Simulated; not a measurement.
Isoelectronic series with 12 electrons, each ion in its NIST ground configuration. All-electron calculation, scalar-relativistic Kohn-Sham, LDA (Slater exchange, Perdew-Wang correlation), spin-polarised, spherical densities, point nucleus. Program: a radial shooting solver on a logarithmic mesh with Libxc functionals. Total energies (hartree) and orbital eigenvalues (hartree):

| ion | configuration | E (hartree) | 3s | 2p |
|---|---|---|---|---|
| Mg | [Ne] 3s2 | -199.45625 | -0.17573 | -1.71715 |
| Cl5+ | [Ne] 3s2 | -452.85748 | -3.29077 | -10.15292 |
| Ti10+ | [Ne] 3s2 | -813.87494 | -9.33092 | -25.01108 |
| Co15+ | [Ne] 3s2 | -1283.71417 | -18.23799 | -46.22046 |
| Ge20+ | [Ne] 3s2 | -1864.14803 | -30.04196 | -73.81475 |
| Rb25+ | [Ne] 3s2 | -2557.43727 | -44.79685 | -107.8546 |
| Mo30+ | [Ne] 3s2 | -3366.35832 | -62.57475 | -148.4190 |
| Ag35+ | [Ne] 3s2 | -4294.25723 | -83.46573 | -195.6031 |
| Te40+ | [Ne] 3s2 | -5345.12382 | -107.5796 | -249.5180 |
| La45+ | [Ne] 3s2 | -6523.6890 | -135.0488 | -310.2908 |
| Sm50+ | [Ne] 3s2 | -7835.5520 | -166.0321 | -378.0646 |
| Ho55+ | [Ne] 3s2 | -9287.3479 | -200.7201 | -452.9998 |
| Hf60+ | [Ne] 3s2 | -10886.9702 | -239.3418 | -535.2737 |
| Ir65+ | [Ne] 3s2 | -12643.8722 | -282.1740 | -625.0823 |
| Pb70+ | [Ne] 3s2 | -14569.4825 | -329.5546 | -722.6401 |
| Fr75+ | [Ne] 3s2 | -16677.7935 | -381.9002 | -828.1817 |
| U80+ | [Ne] 3s2 | -18986.2166 | -439.7330 | -941.9619 |
| Bk85+ | [Ne] 3s2 | -21516.8744 | -503.7199 | -1064.256 |
| No90+ | [Ne] 3s2 | -24298.6370 | -574.7350 | -1195.362 |

Timing: 19 timed runs behind this took 0.1 to 0.11 s of wall time each (median 0.1 s), on one thread (processor not recorded).
